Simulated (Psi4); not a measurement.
Psi4 was given this input:
```
memory 2 GB

molecule mol {
0 2
  O    -0.963095   -0.432457   -1.116288
  P    -0.054351   -0.023851    0.021072
  O    -1.041963    0.245947    1.117091
  O     0.847143    1.235434   -0.362512
  O     1.013141   -1.103517    0.424605
  H     0.282746    1.976385   -0.574344
  H     1.690713   -1.181881   -0.244910
}

set basis 6-31g**
set reference uks
set scf_type pk
set puream true
set d_convergence 1e-8
set dft_radial_points 99
set dft_spherical_points 590

energy('wb97x')
print_variables()
```

Question: Give the nuclear repulsion energy at the level Psi4 1.11 with WB97X/6-31G**.

Answer: 270.5092 Eh

Question: What is the computed total energy (WB97X/6-31G**)?

Answer: -643.3638 Eh

Question: Give the number of basis functions at the level WB97X/6-31G**.

Answer: 84

Question: Predict the dipole moment from WB97X/6-31G**.

Answer: 3.63 D

These values belong to the state on which the SCF converged, which isn't shown to be the lowest.

Question: Roughly what does it cost on one core?

Answer: roughly 60 core-seconds.
